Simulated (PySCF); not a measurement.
C$_{4}$H$_{10}$In, charge +1, singlet, at a GFN2-xTB geometry (such geometries of metal compounds can be far from the true shape) (all electrons, no relativity).

Input for PySCF:
```python
from pyscf import gto, scf, dft

mol = gto.M(
    atom='''
In   -0.00325323   -0.00118182   -0.00075075
C    -0.26388659   -0.73201592    2.27317528
C     0.22828659   -2.14031481    2.44634191
H    -1.33630667   -0.61904132    2.43933074
H     0.31543215    0.00627723    2.82972437
H     1.29309220   -2.23290490    2.22233056
H    -0.33590699   -2.84966766    1.83718266
H     0.09057852   -2.42950229    3.49201022
C     0.25506796    0.72881234   -2.27521036
C    -0.20245158    2.14970000   -2.44037993
H    -0.34820496    0.00710143   -2.82806737
H     1.32262360    0.58878643   -2.45170842
H     0.38555276    2.84271358   -1.83494779
H    -1.26235605    2.26905968   -2.20601560
H    -0.06719440    2.43799713   -3.48661384
''',
    basis='sto-3g',
    charge=1,
    verbose=4,
)

mf = dft.RKS(mol)
mf.xc = 'b3lyp'
mf.kernel()
```

### Question
What is the computed nuclear repulsion energy (B3LYP/STO-3G (PySCF))?

### Answer
404.5574 Eh

### Question
Give the Mulliken (on the basis functions themselves) charges in atom order at the level B3LYP/STO-3G.

### Answer
In1 0.89, C2 -0.21, C3 -0.23, H4 0.10, H5 0.10, H6 0.09, H7 0.09, H8 0.11, C9 -0.21, C10 -0.23, H11 0.10, H12 0.10, H13 0.09, H14 0.09, H15 0.11

### Question
Predict the total energy from B3LYP/STO-3G.

### Answer
-5841.2120 Eh

### Question
Predict the HOMO-LUMO gap from B3LYP/STO-3G.

### Answer
5.47 eV

### Question
What number of basis functions does B3LYP/STO-3G give?

### Answer
57

### Question
Estimate the HOMO energy that B3LYP/STO-3G returns for this input.

### Answer
-9.95 eV
